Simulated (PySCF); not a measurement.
Record of a relaxation.

Compound: C₅H₅B.
Atom-mapped SMILES: `[BH2:1][C:2]#[C:3][C:4]#[C:5][CH3:6]` (hydrogens: H7, H8 on B1; H9, H10, H11 on C6)

Computed by this run: PBE0-D3(BJ)/def2-SVP geometry optimisation, gas phase (PySCF 2.14.0); density fitting, grid level 1; the optimiser is geomeTRIC in internal coordinates, started from a GFN2-xTB structure with every atom displaced at random (about 0.01 Å). The frame can shift and turn from step to step; on so coarse a grid that alone can change the energy by a few meV, and forces under 0.02 eV/Å are noise.

Step 0: E = -5927.2393 eV, largest atomic force 4.693 eV/Å
```
atom  x, y, z in Å  |  force x, y, z in eV/Å
B1     -2.786    0.398    2.482    0.144   0.741   0.211
C2     -1.679    0.252    1.530   -0.525   0.027   0.441
C3     -0.758    0.113    0.752    2.402  -0.306  -1.680
C4      0.332   -0.039   -0.096   -3.740   0.496   2.791
C5      1.225   -0.191   -0.865    2.222  -0.255  -1.747
C6      2.329   -0.346   -1.765    0.017  -0.373   0.504
H7     -2.783    1.306    3.247    0.009   0.355   0.430
H8     -3.685   -0.327    2.445   -1.068  -0.921   0.043
H9      2.879   -1.256   -1.499    0.162  -0.157  -0.127
H10     1.961   -0.432   -2.777   -0.077  -0.093  -0.785
H11     3.003    0.497   -1.686    0.455   0.486  -0.082
```

Step 1: E = -5927.3926 eV, largest atomic force 0.938 eV/Å
```
atom  x, y, z in Å  |  force x, y, z in eV/Å
B1     -2.643    0.500    2.554   -0.180  -0.123  -0.049
C2     -1.552    0.321    1.546    0.188   0.026   0.085
C3     -0.651    0.180    0.715   -0.767  -0.003   0.057
C4      0.239   -0.017   -0.285    0.920  -0.011  -0.183
C5      1.142   -0.171   -1.097   -0.442  -0.004   0.060
C6      2.183   -0.358   -2.079    0.122   0.102  -0.080
H7     -2.603    1.390    3.367    0.046   0.032   0.031
H8     -3.593   -0.255    2.539    0.104   0.076   0.024
H9      2.747   -1.279   -1.866    0.034  -0.039  -0.008
H10     1.777   -0.443   -3.103   -0.023   0.011   0.113
H11     2.891    0.488   -2.057   -0.001  -0.068  -0.051
```

Step 2: E = -5927.4130 eV, largest atomic force 0.372 eV/Å
```
atom  x, y, z in Å  |  force x, y, z in eV/Å
B1     -2.656    0.494    2.555   -0.029   0.001  -0.003
C2     -1.572    0.314    1.538    0.145  -0.008  -0.008
C3     -0.674    0.176    0.704   -0.256  -0.071  -0.223
C4      0.255   -0.012   -0.276    0.285   0.065   0.230
C5      1.154   -0.165   -1.090   -0.184  -0.002  -0.035
C6      2.192   -0.355   -2.079    0.057   0.010   0.010
H7     -2.581    1.391    3.360   -0.014  -0.004   0.023
H8     -3.608   -0.252    2.563    0.032   0.023   0.011
H9      2.755   -1.280   -1.874   -0.009  -0.001  -0.005
H10     1.766   -0.440   -3.091   -0.016  -0.004   0.006
H11     2.907    0.484   -2.076   -0.010  -0.009  -0.006
```

Step 3: E = -5927.4227 eV, largest atomic force 0.262 eV/Å
```
atom  x, y, z in Å  |  force x, y, z in eV/Å
B1     -2.658    0.494    2.554    0.037   0.016  -0.003
C2     -1.586    0.309    1.523   -0.001   0.065   0.067
C3     -0.696    0.170    0.683    0.057  -0.072  -0.170
C4      0.275   -0.003   -0.260   -0.088   0.053   0.241
C5      1.166   -0.157   -1.080    0.056  -0.015  -0.138
C6      2.197   -0.352   -2.077   -0.008  -0.030   0.050
H7     -2.576    1.386    3.365    0.010  -0.013  -0.024
H8     -3.607   -0.250    2.575   -0.048  -0.032   0.004
H9      2.756   -1.281   -1.879   -0.017   0.010  -0.001
H10     1.751   -0.439   -3.080    0.002  -0.006  -0.039
H11     2.917    0.480   -2.090   -0.001   0.024   0.012
```

Step 4: E = -5927.4240 eV, largest atomic force 0.086 eV/Å
```
atom  x, y, z in Å  |  force x, y, z in eV/Å
B1     -2.659    0.491    2.552    0.035   0.013  -0.007
C2     -1.588    0.307    1.520   -0.023   0.025   0.024
C3     -0.700    0.166    0.678    0.032  -0.039  -0.043
C4      0.280   -0.003   -0.253   -0.027   0.019   0.079
C5      1.166   -0.156   -1.079    0.012  -0.011  -0.075
C6      2.196   -0.351   -2.077   -0.006  -0.006   0.023
H7     -2.564    1.386    3.358   -0.018  -0.004   0.007
H8     -3.612   -0.250    2.581   -0.011  -0.008  -0.002
H9      2.754   -1.280   -1.878   -0.002   0.002   0.001
H10     1.751   -0.437   -3.080    0.006  -0.001  -0.011
H11     2.914    0.483   -2.088    0.002   0.009   0.003
```

Step 5: E = -5927.4244 eV, largest atomic force 0.037 eV/Å
```
atom  x, y, z in Å  |  force x, y, z in eV/Å
B1     -2.657    0.493    2.553   -0.006  -0.013  -0.004
C2     -1.586    0.308    1.522    0.009   0.025   0.001
C3     -0.699    0.163    0.679   -0.005  -0.017   0.017
C4      0.282   -0.005   -0.251    0.022   0.001  -0.008
C5      1.164   -0.158   -1.082   -0.034  -0.004  -0.013
C6      2.195   -0.350   -2.078    0.003   0.007   0.004
H7     -2.570    1.386    3.362    0.001   0.002   0.000
H8     -3.610   -0.250    2.578    0.002   0.001  -0.002
H9      2.754   -1.279   -1.879    0.004  -0.001   0.002
H10     1.754   -0.437   -3.084    0.004   0.002   0.004
H11     2.912    0.486   -2.086    0.001  -0.002  -0.001
```

Step 6: E = -5927.4246 eV, largest atomic force 0.045 eV/Å
```
atom  x, y, z in Å  |  force x, y, z in eV/Å
B1     -2.657    0.493    2.553   -0.016  -0.013   0.002
C2     -1.583    0.309    1.525    0.015   0.010  -0.007
C3     -0.697    0.160    0.681   -0.021  -0.003   0.026
C4      0.282   -0.009   -0.250    0.034  -0.003  -0.030
C5      1.160   -0.160   -1.085   -0.032  -0.002   0.010
C6      2.194   -0.349   -2.079    0.007   0.007  -0.005
H7     -2.573    1.386    3.363    0.003   0.003   0.000
H8     -3.609   -0.251    2.575    0.008   0.005  -0.002
H9      2.755   -1.276   -1.879    0.003   0.000   0.001
H10     1.757   -0.435   -3.087    0.000   0.002   0.006
H11     2.909    0.488   -2.083   -0.001  -0.004  -0.001
```

Step 7: E = -5927.4247 eV, largest atomic force under 0.02 eV/Å
```
atom  x, y, z in Å  |  force x, y, z in eV/Å
B1     -2.656    0.493    2.553   -0.008  -0.003   0.003
C2     -1.581    0.309    1.527    0.007   0.000  -0.003
C3     -0.696    0.158    0.683   -0.009   0.001   0.008
C4      0.281   -0.011   -0.250    0.011   0.000  -0.011
C5      1.157   -0.162   -1.088   -0.008  -0.002   0.007
C6      2.194   -0.348   -2.080    0.004   0.002  -0.004
H7     -2.575    1.386    3.363    0.002   0.000   0.000
H8     -3.608   -0.252    2.573    0.003   0.001  -0.001
H9      2.755   -1.275   -1.880    0.001   0.000   0.000
H10     1.759   -0.433   -3.088   -0.001   0.001   0.002
H11     2.908    0.491   -2.081   -0.001  -0.001   0.000
```

**Question.** Summarise the path.

**Answer.** The energy falls by 0.1854 eV from step 0 to step 7; nine tenths of that is first reached at step 2. It falls at every step. The largest force goes from 4.693 to under 0.02 eV/Å. Among the bonds B1–H8 changes most, from 1.156 to 1.208 Å; the atoms move by 0.049 Å rms after alignment.

What follows is the cost of the whole optimisation. Time: 27 s; peak memory 0.43 GiB. Hardware: one thread, Arm Neoverse V1 (aarch64), shared host with 32 logical CPUs at a one-minute load of 27.
